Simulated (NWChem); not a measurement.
```tsv
	SMILES	formula	geometry optimised at
A	[Sb]#[Sb]	Sb2	PBE0/def2-SVP
B	[NH2][GeH]	GeNH3, singlet	PBE0/def2-SVP
C	[OH][Zn][I]	ZnHOI	PBE-D3(BJ)/def2-SVP
D	[OH][AlH][AsH2]	AlAsH4O	PBE0/def2-SVP
```

Task: Rank by vertical ionisation energy (ΔSCF), lowest first, as NWChem gives it at PBE/def2-TZVP; def2 core potentials past Kr. Flexible species stand in one conformer each, which need not be the lowest.

Result: A (8.56 eV), B (8.88 eV), D (9.10 eV), C (9.58 eV)
